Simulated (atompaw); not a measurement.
**astatine (At): PAW (atompaw) pseudisation with LDA (PW92), scalar-relativistic reference atom.**

Input for atompaw 4.2.0.5:

```
At 85
LDA-PW scalarrelativistic loggrid 2001 logderivrange -5 5 251
6 6 5 4 0 0
6 1 5
0 0 0
c
c
c
c
c
v
c
c
c
c
v
c
c
v
c
2
2.05 1.70 1.40 1.55
y
-1
n
y
2.65
n
y
-1.75
n
custom polynom gramschmidtortho besselshape
3 1 troulliermartins
2.05
2.05
1.85
1.85
1.70
1.70
PWSCFOUT
UPFDX 0.0125d0 UPFXMIN -7.d0 UPFZMESH 85.d0
END
```

Command:

```bash
atompaw < At.input > At.log
```

Resulting log (summary file):

```
[... start of the log left out ...]
   Valence                  :     -960.56844088982768

 PAW parameters:
       lmax =            2
         rc =    2.0500456947344694
        irc =         1470
   rc_shape =    1.7015549052469272
    rc_vloc =    1.4025898194635462
    rc_core =    1.5555551215891679
   Vloc: Norm-conserving Troullier-Martins with l= 3;e=   1.0000E+00
   Projector type: polynomial pseudization + Gram-Schmidt ortho.
   Bessel compensation charge shape zeroed at   1.7016E+00

 Number of basis functions     6
 No.   n  nodes  l      Energy         Cp coeff         Occ
  1    6    5    0   -0.1445149E+01  0.1000000E+01  0.2000000E+01
  2  999    6    0   -0.1000000E+01  0.7626043E-03  0.0000000E+00
  3    6    4    1   -0.5033596E+00  0.1000000E+01  0.5000000E+01
  4  999    5    1    0.2650000E+01  0.1029776E+00  0.0000000E+00
  5    5    2    2   -0.2920719E+01  0.1000000E+01  0.1000000E+02
  6  999    3    2   -0.1750000E+01  0.6865117E+00  0.0000000E+00

 Eigenvalues of overlap operator (in the basis of projectors):
    1       -9.10445571E-02
    2        7.83618590E-01
    3        8.43143932E-01
    4        1.77549274E+00
    5        1.88363865E+01
    6        1.01498881E+03

The overlap operator has at least one negative eigenvalue!
It might be not positive definite...
Program is stopping.
This probably means that your projectors are too similar
or that your PAW basis is incomplete.
Advice: try to change your input parameters (f.i. : reference energies).
```

The run stopped because the overlap operator built from these waves and projectors is not positive definite.

The run took about 6.9 s on one core of a shared server CPU.
